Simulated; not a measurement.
Calculated with an electronic-structure code (gas phase, PBE0-D4/def2-TZVP geometries, no zero-point term in ΔE). CBS: MP2 limit from def2 TZ/QZ plus the TZ coupled-cluster correction, frozen cores. This one scheme is used for every species. Functionals use def2-TZVPP. B3LYP here is the variant with VWN-RPA as its local correlation; programs differ in this. Each species was taken in one conformer, which may not be the lowest.

Consider the ligand exchange at the Si–O bond: `CCB(S)O[SiH3]` + `[SiH3]P` → `[SiH3]P[SiH3]` + `CCB(O)S`.

`CCB(S)O[SiH3]`:

Cartesian coordinates in Å:
```
C 1.161 1.432 -1.092
C 0.494 0.110 -1.446
B -0.261 -0.592 -0.258
S -1.111 -2.196 -0.481
O -0.296 -0.010 0.966
Si -0.918 -0.297 2.466
H 1.904 1.302 -0.303
H 1.666 1.871 -1.956
H 0.432 2.159 -0.728
H 1.233 -0.596 -1.847
H -0.221 0.251 -2.267
H -0.802 -2.332 -1.780
H -1.609 -1.611 2.513
H -1.876 0.790 2.780
H 0.204 -0.280 3.434
```

`[SiH3]P`:

Cartesian coordinates in Å:
```
Si -0.072 -0.101 -0.809
P 0.445 -0.478 1.353
H -0.957 -1.203 -1.268
H 1.188 -0.135 -1.596
H -0.755 1.197 -1.048
H -0.841 -0.099 1.824
H 0.993 0.819 1.545
```

`[SiH3]P[SiH3]`:

Cartesian coordinates in Å:
```
Si -1.528 -0.692 -0.050
P -0.219 0.785 -1.129
Si 1.637 0.362 0.071
H -2.940 -0.461 -0.450
H -1.425 -0.608 1.432
H -1.115 -2.052 -0.484
H -0.618 1.894 -0.332
H 2.653 1.401 -0.239
H 2.151 -0.965 -0.359
H 1.403 0.335 1.539
```

`CCB(O)S`:

```xyz
12

C     1.637   -0.062   -0.142
C     0.308   -0.095    0.604
B    -0.966    0.087   -0.295
O    -0.818    0.261   -1.634
S    -2.659    0.075    0.397
H     1.687   -0.853   -0.894
H     2.481   -0.193    0.539
H     1.773    0.886   -0.666
H     0.204   -1.038    1.156
H     0.290    0.680    1.382
H    -1.636    0.366   -2.125
H    -2.302   -0.114    1.676
```

| level | ΔE (kJ/mol) | difference from CCSD(T)/CBS |
| --- | --- | --- |
| PBE-D4 | 37.6 | -19.8 |
| B2PLYP | 62.7 | 5.3 |
| PBE0 | 43.1 | -14.3 |
| B3LYP | 62.3 | 4.9 |
| HF/def2-TZVPP | 82.3 | 24.9 |
| CCSD/def2-TZVPP | 62.9 | 5.5 |
| CCSD(T)/def2-TZVPP | 59.0 | 1.6 |
| HF/def2-QZVPP | 84.3 | 26.9 |
| MP2/def2-QZVPP | 58.4 | 1.0 |
| MP2/CBS(def2) | 57.1 | -0.3 |
| CCSD(T)/CBS | 57.4 | 0 |

Largest T1 diagnostic among the species: 0.013.

From PBE to PBE0 (25 % exact exchange), in def2-TZVPP and without D4, ΔE moves by +5.3 kJ/mol. In def2-TZVPP, CCSD(T) changes the Hartree–Fock value by −23.3 kJ/mol (the triples alone add −3.9 kJ/mol) and MP2 changes it by −23.7 kJ/mol.

CCSD(T)/CBS has its own doubt, a few kJ/mol and more with outer-core shells, so smaller differences from it don't rank the levels.

Wall-clock times of runs on species here (7 to 15 atoms): PBE0-D4/def2-TZVPP single point (4 runs), 2 to 5.5 s each on 2 to 4 threads, plus one NVIDIA H100 GPU for one of the runs; CCSD(T)/def2-QZVPP single point, 16 s on one NVIDIA H100 GPU, with 2 threads; MP2/def2-QZVPP single point (3 runs), 4 to 32 s each on 2 to 4 threads, plus one NVIDIA H100 GPU for one of the runs; PBE0-D4/def2-TZVP vibrational analysis (3 runs), 87 s to 3 min each on 2 to 4 threads. They ran on AMD EPYC 7R13 or Arm Neoverse V1 (where recorded). Some hosts and some GPUs were shared with other jobs. The program was a development build.
